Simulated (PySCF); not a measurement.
Isomers of CH5NSi2. All species are isolated molecules in the gas phase. One relaxed conformer stands for each flexible species; it need not be the lowest. Strings in code marks are SMILES.

Quantity: vertical ionisation energy (energy after one electron is removed minus that of the parent at the parent's geometry), in eV.

Level 1: B3LYP-D3(BJ)/def2-TZVP (PySCF)
Level 2: PBE-D3(BJ)/def2-TZVP // B3LYP-D3(BJ)/def2-TZVP (PySCF)
Level 3: minus the HOMO energy of B3LYP/6-31G* // B3LYP-D3(BJ)/def2-TZVP (PySCF)
Level 4: minus the HOMO energy of HF/6-31G* // B3LYP-D3(BJ)/def2-TZVP (PySCF)

```json
[
 {"species": "`C1=[SiH][SiH2]N1`", "level 1": "7.59", "level 2": "7.60", "level 3": "5.32", "level 4": "7.28"},
 {"species": "`N[SiH]=C=[SiH2]`", "level 1": "7.58", "level 2": "7.60", "level 3": "5.45", "level 4": "7.89"},
 {"species": "`[H]/N=[SiH]\\C=[SiH2]` (N–Si–C–Si torsion 180°)", "level 1": "8.50", "level 2": "8.53", "level 3": "6.35", "level 4": "8.79"},
 {"species": "`[SiH2]=CN=[SiH2]` (Si–C–N–Si torsion 180°)", "level 1": "7.20", "level 2": "7.31", "level 3": "5.17", "level 4": "6.55"},
 {"species": "`N=C=[SiH][SiH3]`", "level 1": "8.09", "level 2": "8.04", "level 3": "5.84", "level 4": "7.89"}
]
```
